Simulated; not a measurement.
All-electron atom: the protactinium ion Pa3+ in [Rn] 5f2.

All-electron calculation, scalar-relativistic Kohn-Sham, TASK exchange with Perdew-Wang LDA correlation, spin-polarised, spherical densities, finite nucleus; open shells are filled with parallel spins first (spin-orbit coupling, left out, can overturn this in heavy ions); meta-GGA in the generalised Kohn-Sham scheme; Fermi nuclear charge, rms radius 5.6995 fm. Program: a radial shooting solver on a logarithmic mesh with Libxc functionals.

Energy parts (eV):
| part | energy |
|---|---|
| total | -739884.45 |
| kinetic | 865219.17 |
| electron-nucleus | -1866752.77 |
| Hartree | 274136.39 |
| exchange-correlation | -12487.24 |

Orbitals (lengths in bohr, moments of r in powers of bohr):
orbital  occ.  eigenvalue (eV)   <1/r>
1s up       1        -113052.1   120.2
1s down     1        -113052.1   120.2
2s up       1        -21114.00   28.34
2s down     1        -21114.01   28.34
2p up       3        -17621.27   23.81
2p down     3        -17621.28   23.81
3s up       1        -5344.238   10.46
3s down     1        -5343.998   10.46
3p up       3        -4369.058   9.184
3p down     3        -4368.808   9.184
3d up       5        -3503.163   8.526
3d down     5        -3502.969   8.526
4s up       1        -1377.369   4.561
4s down     1        -1377.222   4.561
4p up       3        -1057.196   4.026
4p down     3        -1057.080   4.026
4d up       5        -727.8167   3.635
4d down     5        -727.6857   3.635
4f up       7        -376.2395   3.287
4f down     7        -376.0021   3.287
5s up       1        -324.0885   2.042
5s down     1        -323.3760   2.046
5p up       3        -225.1624   1.764
5p down     3        -224.1055   1.768
5d up       5        -118.6950   1.456
5d down     5        -117.1691   1.462
5f up       2         -23.8651  0.9125
6s up       1         -71.0625  0.8748
6s down     1         -69.2407  0.8710
6p up       3         -46.0959  0.7174
6p down     3         -44.5465  0.7098

The highest occupied level is 5f up at -23.865 eV. Summed over all electrons, <r^2> = 51.88 bohr^2, which gives a Langevin (diamagnetic) susceptibility term of -41.1 x 10^-6 cm^3/mol.

Empty levels of this run are not shown, since the potential may be unsettled where no density lies.

Timing: the calculation behind this needed 0.42 s of wall time on one thread (processor not recorded).
